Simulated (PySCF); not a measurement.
[Ce(C4H4)H2]− at several levels of theory

Computed with PySCF 2.14.0 (density fitting, no spin-orbit coupling) at the geometry relaxed with PBE0:

```xyz
11
[Ce(C4H4)H2]− (singlet in the valence; each metal's 4f electrons, 1 of them, lie in its core potential, out of spins and levels)
Ce   -0.1580    0.0000   -0.6595
C     0.7592    0.7052    1.8435
C    -0.6982    0.7457    1.7064
C    -0.6982   -0.7457    1.7064
C     0.7592   -0.7052    1.8435
H     1.5537    1.4576    1.7782
H    -1.4399    1.4447    2.1063
H    -1.4399   -1.4447    2.1063
H     1.5537   -1.4576    1.7782
H     1.9501    0.0000   -1.3987
H    -1.7673    0.0000   -2.3070
```

```json
{"level": "PBE0", "basis": "Ce lcecp-1-SVP with ECP47, C def2-SVP, H def2-SVP", "state": "singlet", "HOMO (eV)": "-0.67", "gap (eV)": "3.46", "charge on Ce1 (e)": "0.38", "population of f-type functions on Ce1 (polarisation alone where 4f lies in the core)": "0.04", "dipole about the centre of mass (D)": "1.23", "largest force component (eV/Å)": "0.01"}
{"level": "revPBE", "basis": "the same", "state": "singlet", "HOMO (eV)": "0.31", "gap (eV)": "1.93", "charge on Ce1 (e)": "0.22", "population of f-type functions on Ce1 (polarisation alone where 4f lies in the core)": "0.04", "dipole about the centre of mass (D)": "1.47", "largest force component (eV/Å)": "0.49"}
{"level": "BLYP", "basis": "the same", "state": "singlet", "HOMO (eV)": "0.44", "gap (eV)": "1.73", "charge on Ce1 (e)": "0.10", "population of f-type functions on Ce1 (polarisation alone where 4f lies in the core)": "0.03", "dipole about the centre of mass (D)": "1.57", "largest force component (eV/Å)": "0.67"}
{"level": "PBE", "basis": "the same", "state": "singlet", "HOMO (eV)": "0.24", "gap (eV)": "1.87", "charge on Ce1 (e)": "0.16", "population of f-type functions on Ce1 (polarisation alone where 4f lies in the core)": "0.03", "dipole about the centre of mass (D)": "1.49", "largest force component (eV/Å)": "0.34"}
{"level": "r2SCAN", "basis": "the same", "state": "singlet", "HOMO (eV)": "0.12", "gap (eV)": "2.31", "charge on Ce1 (e)": "0.35", "population of f-type functions on Ce1 (polarisation alone where 4f lies in the core)": "0.03", "dipole about the centre of mass (D)": "1.27", "largest force component (eV/Å)": "0.21"}
```

In the lcecp rows the 4f levels are missing from HOMO and gap, and the state counts the valence alone.

Charges are Mulliken's, which hang on the basis. The relaxation used the grid (50, 194), these runs (75, 302) or, all-electron (x2c bases, spin-free X2C Hamiltonian), (99, 590).

**Question.** What does PBE0 with Ce lcecp-1-TZVP with ECP47, C def2-TZVP, H def2-TZVP give here?

**Answer.** state singlet, HOMO (eV) -0.73, gap (eV) 3.44, charge on Ce1 (e) 0.74, population of f-type functions on Ce1 (polarisation alone where 4f lies in the core) 0.05, dipole about the centre of mass (D) 0.99, largest force component (eV/Å) 0.25. Time: 39 s on 2 threads of Arm Neoverse V1 (shared host), from free ions and atoms.

In the first row's basis the gap widens with exact exchange: 1.7 to 2.3 eV for BLYP, PBE, revPBE, r2SCAN (none); 3.5 eV for PBE0 (a fixed share).

An lcecp potential fixes the number of 4f electrons, so in runs with it no electron can move into or out of that shell.

The highest filled level of some runs lies above zero, as often for anions with such functionals and bases.
